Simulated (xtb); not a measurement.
xtb input (GFN2-xTB):

```bash
xtb mol.xyz --gfn 2 --ohess tight --chrg 1 --uhf 1
```
mol.xyz:
```
3

Ge    -0.03019876    -0.03827678     0.97303178
Br     0.97761073    -1.47435994    -0.53144045
Br    -0.98328275     1.47222405    -0.46423753
```

Output:

```
-----------------------------------------------------------
     |                   =====================                   |
     |                           x T B                           |
     |                   =====================                   |
     |                         S. Grimme                         |
     |          Mulliken Center for Theoretical Chemistry        |
     |                    University of Bonn                     |
      -----------------------------------------------------------

   xtb is free software: you can redistribute it and/or modify it under
   the terms of the GNU Lesser General Public License as published by
   the Free Software Foundation, either version 3 of the License, or
   (at your option) any later version.

   xtb is distributed in the hope that it will be useful,
   but WITHOUT ANY WARRANTY; without even the implied warranty of
   MERCHANTABILITY or FITNESS FOR A PARTICULAR PURPOSE.  See the
   GNU Lesser General Public License for more details.

   Cite this work as:
   * C. Bannwarth, E. Caldeweyher, S. Ehlert, A. Hansen, P. Pracht,
     J. Seibert, S. Spicher, S. Grimme, WIREs Comput. Mol. Sci., 2020, 11,
     e01493. DOI: 10.1002/wcms.1493

   for GFN2-xTB:
   * C. Bannwarth, S. Ehlert and S. Grimme., J. Chem. Theory Comput., 2019,
     15, 1652-1671. DOI: 10.1021/acs.jctc.8b01176
   for GFN1-xTB:
   * S. Grimme, C. Bannwarth, P. Shushkov, J. Chem. Theory Comput., 2017,
     13, 1989-2009. DOI: 10.1021/acs.jctc.7b00118
   for GFN0-xTB:
   * P. Pracht, E. Caldeweyher, S. Ehlert, S. Grimme, ChemRxiv, 2019, preprint.
     DOI: 10.26434/chemrxiv.8326202.v1
   for GFN-FF:
   * S. Spicher and S. Grimme, Angew. Chem. Int. Ed., 2020, 59, 15665-15673.
     DOI: 10.1002/anie.202004239

   for ALPB and GBSA implicit solvation:
   * S. Ehlert, M. Stahn, S. Spicher, S. Grimme, J. Chem. Theory Comput.,
     2021, 17, 4250-4261. DOI: 10.1021/acs.jctc.1c00471

   for ddCOSMO and CPCM-X implicit solvation:
   * M. Stahn, S. Ehlert, S. Grimme, J. Phys. Chem. A,
     2023, XX, XXXX-XXXX. DOI: 10.1021/acs.jpca.3c04382

   for DFT-D4:
   * E. Caldeweyher, C. Bannwarth and S. Grimme, J. Chem. Phys., 2017,
     147, 034112. DOI: 10.1063/1.4993215
   * E. Caldeweyher, S. Ehlert, A. Hansen, H. Neugebauer, S. Spicher,
     C. Bannwarth and S. Grimme, J. Chem. Phys., 2019, 150, 154122.
     DOI: 10.1063/1.5090222
   * E. Caldeweyher, J.-M. Mewes, S. Ehlert and S. Grimme, Phys. Chem. Chem. Phys.
     2020, 22, 8499-8512. DOI: 10.1039/D0CP00502A

   for sTDA-xTB:
   * S. Grimme and C. Bannwarth, J. Chem. Phys., 2016, 145, 054103.
     DOI: 10.1063/1.4959605

   in the mass-spec context:
   * V. Asgeirsson, C. Bauer and S. Grimme, Chem. Sci., 2017, 8, 4879.
[...]
     2  35 Br   1.599 --     1 Ge   1.320     3 Br   0.278
     3  35 Br   1.599 --     1 Ge   1.320     2 Br   0.278
 ---------------------------------------------------------------------------

Topologies differ in total number of bonds
Writing topology from bond orders to xtbtopo.mol

molecular dipole:
                 x           y           z       tot (Debye)
 q only:       -0.030      -0.042       0.510
   full:       -0.050      -0.085       1.872       4.766
molecular quadrupole (traceless):
                xx          xy          yy          xz          yz          zz
 q only:       -1.100      -4.328       2.530      -0.150       0.043      -1.430
  q+dip:       -1.333       0.304      -1.577      -0.116      -0.210       2.909
   full:       -0.602       2.748      -2.894      -0.037      -0.234       3.497

           -------------------------------------------------
          |                Geometry Summary                 |
           -------------------------------------------------

      molecular mass/u    :      232.4346057
   center of mass at/Å    :       -0.0115729      -0.0126295      -0.0341871
  moments of inertia/u·Å² :        0.8145900E+02   0.6237747E+03   0.7052337E+03
rotational constants/cm⁻¹ :        0.2069462E+00   0.2702519E-01   0.2390361E-01

           -------------------------------------------------
          |               Frequency Printout                |
           -------------------------------------------------
 projected vibrational frequencies (cm⁻¹)
eigval :       -0.00    -0.00    -0.00     0.00     0.00     0.00
eigval :       48.59   200.06   227.94
 reduced masses (amu)
   1: 78.36   2: 77.79   3: 78.15   4: 79.20   5: 76.90   6: 76.62   7: 77.49   8: 77.32
   9: 75.48
 IR intensities (km·mol⁻¹)
   1:  2.98   2:  3.99   3:  3.49   4:  1.64   5:  6.86   6:  7.81   7:  6.59   8:  3.18
   9: 10.60
 Raman intensities (Ä⁴*amu⁻¹)
   1:  0.00   2:  0.00   3:  0.00   4:  0.00   5:  0.00   6:  0.00   7:  0.00   8:  0.00
   9:  0.00
 output can be read by thermo (or use thermo option).
 writing <g98.out> molden fake output.
 recommended (thermochemical) frequency scaling factor: 1.0
           -------------------------------------------------
          |             Thermodynamic Functions             |
           -------------------------------------------------

c2v symmetry found (for desy threshold:  0.10E+00) used in thermo

          ...................................................
          :                      SETUP                      :
          :.................................................:
          :  # frequencies                           3      :
          :  # imaginary freq.                       0      :
          :  linear?                             false      :
          :  only rotor calc.                    false      :
          :  symmetry                              c2v      :
          :  rotational number                       2      :
          :  scaling factor                  1.0000000      :
          :  rotor cutoff                   50.0000000 cm⁻¹ :
          :  imag. cutoff                  -20.0000000 cm⁻¹ :
          :.................................................:

    mode    ω/cm⁻¹     T·S(HO)/kcal·mol⁻¹    T·S(FR)/kcal·mol⁻¹   T·S(vib)
   ------------------------------------------------------------------------
       1     48.59    -1.45315 ( 47.15%)    -1.06479 ( 52.85%)    -1.24789
       2    200.06    -0.63582 ( 99.61%)    -0.64573 (  0.39%)    -0.63586
       3    227.94    -0.56504 ( 99.77%)    -0.60709 (  0.23%)    -0.56513
   ------------------------------------------------------------------------
Note: The following floating-point exceptions are signalling: IEEE_DENORMAL
normal termination of xtb

   temp. (K)  partition function   enthalpy   heat capacity  entropy
                                   cal/mol     cal/K/mol   cal/K/mol   J/K/mol
 298.15  VIB   11.6                 1202.771      5.091      8.214
         ROT  0.229E+06              888.752      2.981     27.504
         INT  0.265E+07             2091.523      8.072     35.717
         TR   0.343E+28             1481.254      4.968     42.213
         TOT                        3572.7772    13.0400    77.9303   326.0605

       T/K    H(0)-H(T)+PV         H(T)/Eh          T*S/Eh         G(T)/Eh
   ------------------------------------------------------------------------
    298.15    0.569358E-02    0.677932E-02    0.370272E-01   -0.302479E-01
   ------------------------------------------------------------------------

         :::::::::::::::::::::::::::::::::::::::::::::::::::::
         ::                  THERMODYNAMIC                  ::
         :::::::::::::::::::::::::::::::::::::::::::::::::::::
         :: total free energy          -9.716221548434 Eh   ::
         ::.................................................::
         :: total energy               -9.685973664064 Eh   ::
         :: zero point energy           0.001085741847 Eh   ::
         :: G(RRHO) w/o ZPVE           -0.031333626217 Eh   ::
         :: G(RRHO) contrib.           -0.030247884370 Eh   ::
         :::::::::::::::::::::::::::::::::::::::::::::::::::::

optimized geometry written to: xtbopt.xyz

           -------------------------------------------------
          | TOTAL ENERGY               -9.685973664064 Eh   |
          | TOTAL ENTHALPY             -9.679194339276 Eh   |
          | TOTAL FREE ENERGY          -9.716221548434 Eh   |
          | GRADIENT NORM               0.000023028441 Eh/α |
          | HOMO-LUMO GAP               3.553135488813 eV   |
           -------------------------------------------------

------------------------------------------------------------------------
------------------------------------------------------------------------
 total:
 SCF:
 ANC optimizer:
 analytical hessian:
```
